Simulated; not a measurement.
Worked example: the barrier

An elementary step of C3H10Cl3FOSiTi, closed shell (TiHCl₃O ([OH][Ti]([Cl])([Cl])[Cl]) + C₃H₉FSi (C[Si](C)(C)F) → TiCl₃F ([F][Ti]([Cl])([Cl])[Cl]) + C₃H₁₀OSi (C[Si](C)(C)O) (still joined by a long Ti–O bond); bonds formed: Si1–O7; dative contacts that become bonds: F2–Ti6; bonds broken: Si1–F2; bonds weakened to dative contacts: Ti6–O7). “Start” is the structure reached by relaxing down from the saddle towards the reactants; PBE0-D4/def2-TZVP structures. The saddle:

```
20
angstrom
Si -0.3778 -0.0272 -0.4037
F 0.6088 -1.3133 0.4990
C -0.1134 1.4654 -1.5276
C -1.8451 0.1768 0.7222
C -0.7149 -1.3646 -1.6824
Ti 1.9012 -0.5055 1.8146
O 0.9632 0.8203 0.8025
Cl 3.5537 -1.6422 0.9616
Cl 0.9342 -1.5127 3.4875
Cl 2.9929 1.1080 2.8518
H -0.1561 2.4251 -1.0059
H 0.8522 1.4023 -2.0378
H -0.8855 1.4695 -2.3018
H -2.7640 0.1711 0.1286
H -1.8110 1.1113 1.2854
H -1.9063 -0.6492 1.4352
H 0.1825 -1.5845 -2.2680
H -1.4832 -1.0193 -2.3801
H -1.0478 -2.2984 -1.2264
H 1.1163 1.7672 0.8453
```

Computed with an electronic-structure code (basis: def2-TZVPP and def2-QZVPP); correlated methods freeze the cores.

Energies in eV:

| quantity | saddle | start |
| --- | --- | --- |
| Hartree–Fock, triple zeta (X = 3) | -76465.74409 | -76466.83928 |
| Hartree–Fock, quadruple zeta (X = 4) | -76467.82506 | -76468.91824 |
| MP2 correlation, X = 3 | -59.28198 | -58.92709 |
| MP2 correlation, X = 4 | -64.22939 | -63.86691 |
| CCSD(T) correlation, X = 3 | -64.33868 | -63.95873 |

**Question.** Work out the barrier at the basis limit: extrapolate Hartree–Fock as E(X) = E∞ + A exp(−7.88 √X) and the MP2 correlation as E(X) = E∞ + B X^−2.97 (the exponents that Neese and Valeev fitted for def2-TZVPP and QZVPP), then add CCSD(T) − MP2 in triple zeta.

**Answer.** Each step is linear, so take the differences first (saddle − start): Hartree–Fock 1.09519 (X = 3) and 1.09318 (X = 4); MP2 correlation -0.35489 and -0.36248; CCSD(T) correlation -0.37995.
Two points give E∞ = E(4) + w [E(4) − E(3)], with w = 1/(exp(7.88 (2 − √3)) − 1) = 0.1377 for Hartree–Fock and w = 1/((4/3)^2.97 − 1) = 0.7407 for the correlation.
Hartree–Fock: 1.09318 + 0.1377 × (-0.00201) = 1.0929 eV.
MP2 correlation: -0.36248 + 0.7407 × (-0.00759) = -0.3681 eV.
CCSD(T) − MP2: -0.37995 − (-0.35489) = -0.0251 eV.
Sum: 1.0929 + (-0.3681) + (-0.0251) = 0.6997 eV, or 16.14 kcal/mol. Plain CCSD(T) in triple zeta gives 0.7152 eV, so the larger basis shifts the result by -0.0155 eV.

T1 diagnostic: at most 0.021.

Ligand swaps between two centres remove the fluorinated layer in thermal atomic layer etching, and scramble precursors in the gas phase.

Labels in which every atom is bracketed show which atoms are joined, not bond orders.

For scale, one of the runs: CCSD(T)/def2-TZVPP, 527 basis functions, launched by `dft run in.yaml --threads 11 --pin off --events-out ev --progress --plain --max-ram 110592MiB --backend cuda --devices 0, --max-vram 75GiB`. Time: 51 s of wall clock on 11 CPU threads of an AMD EPYC 7R13 and one NVIDIA H100; the host was shared. Peak host memory: 1.3 GiB.
